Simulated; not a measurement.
Program: an electronic-structure code.

Input:

```yaml
crystal:
  periodic: [false, false, false]
  atoms:
    - { symbol: B, position_ang: [-0.499667, 0.781177, -0.096369] }
    - { symbol: C, position_ang: [0.360592, -0.534086, 0.04644] }
    - { symbol: F, position_ang: [0.62996, -0.876287, 1.345191] }
    - { symbol: F, position_ang: [-0.209195, -1.630132, -0.54552] }
    - { symbol: H, position_ang: [-1.17201, 0.925881, -1.066738] }
    - { symbol: H, position_ang: [-0.383312, 1.637075, 0.721919] }
    - { symbol: H, position_ang: [1.334832, -0.371728, -0.450622] }
basis:
  gaussian: { orbitals: def2-mTZVP }
hamiltonian:
  xc: pbe0
  dispersion: d4
md:
  timestep: 0.25
  n_steps: 25
  ensemble: nve
  temperature: 400.0
  initial_velocities: maxwell_boltzmann
  seed: 418559
  friction: 0.5
  temperature_schedule: [{ n_steps: 10, end_temperature: 100.0 }]
scf:
  lower_state_search: "off"
```

Launched with:

```bash
$ dft run input.yaml --threads 1 --pin off --max-ram 2048MiB --backend cpu --events-out ev --progress --plain --runs-dir out
```

Q: What happens when this is run?

A: The input was rejected before any iteration.

```
Error: invalid value for `md.friction`: only applies to ensemble: nvt_langevin or npt_langevin — drop it or switch ensemble
```

Time and hardware: the PBE0-D4/def2-mTZVP dynamics run behind this (7 atoms in its input) lasted 0.04 s of wall time on one thread of Arm Neoverse N1. The host was shared, and the program was a development build.
